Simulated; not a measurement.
trans-PtI2(PMe2H)2 (C4H14I2P2Pt). Total charge 0; singlet. Geometry r2SCAN-D4/def2-SVP, basis def2-TZVP.

```xyz
23

Pt   -0.023    0.024   -0.011
I     2.045    1.637   -0.451
P     0.153   -0.753   -2.182
C    -0.076    0.502   -3.492
C     1.722   -1.597   -2.586
H    -0.819   -1.731   -2.523
H    -1.065    0.968   -3.372
H     0.000    0.048   -4.492
H     0.694    1.278   -3.368
H     2.548   -0.888   -2.431
H     1.858   -2.447   -1.902
H     1.721   -1.958   -3.627
I    -2.070   -1.612    0.438
P    -0.187    0.789    2.166
C    -1.788    1.531    2.644
C     0.169   -0.464    3.448
H     0.734    1.822    2.481
H    -2.008    2.373    1.971
H    -1.761    1.888    3.685
H    -2.574    0.771    2.522
H    -0.553   -1.287    3.338
H     1.182   -0.862    3.287
H     0.098   -0.031    4.458
```

```csv
run,HOMO (eV),LUMO (eV)
A,-6.04,-1.72
B,-5.08,-2.71
C,-4.91,-2.49
D,-4.74,-2.35
E,-5.14,-2.41
```

In the def2 sets I, Pt take a core potential; there is no spin–orbit coupling.

**Question.** The runs used BLYP, LDA (SPW92), PBE, PBE0, r2SCAN. Estimate which is which.

**Answer.** A PBE0 (25 % exact exchange); B LDA (SPW92) (0 % exact exchange); C PBE (0 % exact exchange); D BLYP (0 % exact exchange); E r2SCAN (0 % exact exchange). Exact exchange lowers occupied and raises empty levels; among semilocal functionals meta-GGAs tend to open the gap a little, and such runs are hard to tell apart. The gap grows from 2.37 eV (LDA (SPW92)) to 4.32 eV (PBE0).

Time and hardware: 5 timed runs behind this (inputs of 23 atoms) needed 6.5 to 18 s of wall time each (median 9 s), on 6 threads of Intel Xeon at 2.7 GHz. Among them: r2SCAN-D4/def2-TZVP single point, 18 s. Launch command: `dft run in.yaml --threads 6 --pin off --events-out ev --progress --plain --max-ram 7833MiB`. The hosts were shared, so the times are rough. The program was a development build.
